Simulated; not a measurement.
Rn+, configuration [Xe] 4f14 5d10 6s1.5 6p5 6d0.5 (fractional occupations, a model configuration).

Method: scalar-relativistic Kohn-Sham, PBE, spin-polarised, spherical densities, point nucleus; open shells are filled with parallel spins first (spin-orbit coupling, left out, can overturn this in heavy ions); computed with a radial shooting solver on a logarithmic mesh with Libxc functionals.

Energy parts (hartree):
part                       energy
total                 -23555.6806
kinetic                27035.4912
electron-nucleus      -59086.8091
Hartree                 8914.7879
exchange-correlation    -419.1505

Orbitals (lengths in bohr, moments of r in powers of bohr):
| orbital | occ. | eigenvalue (hartree) | <1/r> | <r> |
|---|---|---|---|---|
| 1s up | 1 | -3625.872 | 109.5 | 0.01503 |
| 1s down | 1 | -3625.871 | 109.5 | 0.01503 |
| 2s up | 1 | -660.6086 | 25.75 | 0.06322 |
| 2s down | 1 | -660.6076 | 25.75 | 0.06322 |
| 2p up | 3 | -559.9653 | 22.18 | 0.05800 |
| 2p down | 3 | -559.9641 | 22.18 | 0.05800 |
| 3s up | 1 | -162.3488 | 9.526 | 0.1631 |
| 3s down | 1 | -162.3477 | 9.526 | 0.1631 |
| 3p up | 3 | -133.9041 | 8.505 | 0.1660 |
| 3p down | 3 | -133.9029 | 8.505 | 0.1660 |
| 3d up | 5 | -106.7225 | 7.949 | 0.1506 |
| 3d down | 5 | -106.7214 | 7.949 | 0.1506 |
| 4s up | 1 | -39.04252 | 4.126 | 0.3565 |
| 4s down | 1 | -39.04075 | 4.126 | 0.3565 |
| 4p up | 3 | -29.73375 | 3.679 | 0.3817 |
| 4p down | 3 | -29.73184 | 3.679 | 0.3816 |
| 4d up | 5 | -19.52832 | 3.318 | 0.3987 |
| 4d down | 5 | -19.52614 | 3.318 | 0.3987 |
| 4f up | 7 | -8.40571 | 2.951 | 0.4071 |
| 4f down | 7 | -8.40333 | 2.951 | 0.4071 |
| 5s up | 1 | -7.85254 | 1.792 | 0.7686 |
| 5s down | 1 | -7.84772 | 1.792 | 0.7685 |
| 5p up | 3 | -5.13723 | 1.543 | 0.8705 |
| 5p down | 3 | -5.13198 | 1.544 | 0.8699 |
| 5d up | 5 | -2.13951 | 1.223 | 1.074 |
| 5d down | 5 | -2.12881 | 1.226 | 1.070 |
| 6s up | 1 | -1.21846 | 0.7105 | 1.822 |
| 6s down | 0.5 | -1.17896 | 0.7141 | 1.817 |
| 6p up | 3 | -0.66046 | 0.5536 | 2.297 |
| 6p down | 2 | -0.61813 | 0.5517 | 2.310 |
| 6d up | 0.5 | -0.18277 | 0.3085 | 4.097 |

The highest occupied level is 6d up at -4.973 eV. The density falls to 0.001 e/bohr^3 at r = 4.44 bohr.

The run behind this took 0.44 s (wall time) on one thread (processor not recorded).
